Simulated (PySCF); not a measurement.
# UHF on Rf⁸¹⁺ (rutherfordium, charge +81)

Configuration: [Ar] 3d5, high-spin 6S determinant. All numbers are calculated (PySCF 2.14, scalar relativity by spin-free X2C-1e, in an uncontracted even-tempered set (16 s from 30 bohr⁻², ratio 2.5; 13 p from 38 bohr⁻², ratio 2.5; 7 d from 38 bohr⁻², ratio 2.5; 4 f from 140 bohr⁻², ratio 2.7; 3 g from 210 bohr⁻², ratio 2.7)).

```json
{"Total energy": "-30751.627586 hartree", "One-electron energy": "-33716.3573 hartree", "Hartree (Coulomb) energy": "3313.8370 hartree", "Exchange energy": "-349.1073 hartree", "⟨S²⟩": "8.7501", "⟨L²⟩": "0.000", "Sum of ⟨r⟩": "1.901 bohr", "Sum of ⟨r²⟩": "0.2279 bohr²"}
```

```csv
shell,electrons,mean orbital energy (eV),"rms radius, mean of both spins (bohr)"
1s α,1,-164784.4,0.0125
1s β,1,-164783.2,0.0125
2s α,1,-37938.3,0.0505
2s β,1,-37878.1,0.0505
2p α,3,-31651.4,0.0493
2p β,3,-31581.3,0.0493
3s α,1,-14401.2,0.126
3s β,1,-14311.6,0.126
3p α,3,-12626.3,0.132
3p β,3,-12524.8,0.132
3d α,5,-11374.4,0.120
```

Spin-orbit coupling, which splits the p, d and f shells strongly at this Z, is absent. Spin-orbit coupling is strong in this species (close to jj coupling), so the high-spin LS determinant is a model state, not a physical level.

Densities and radii are taken from the X2C orbitals without a picture-change correction, which distorts them close to the nucleus.

Spin-orbit constants ζ (cm⁻¹) from the X2C one-electron operator on these orbitals: bare nucleus, nucleus screened by l(l+1)(2l+1)/3 electrons, and screened by the Breit-Pauli mean field of the electrons.

```csv
shell,bare,screened nucleus,mean field
2p,32590000,31970000,31830000
3p,8642000,8476000,8452000
3d,1266000,1144000,1133000
```
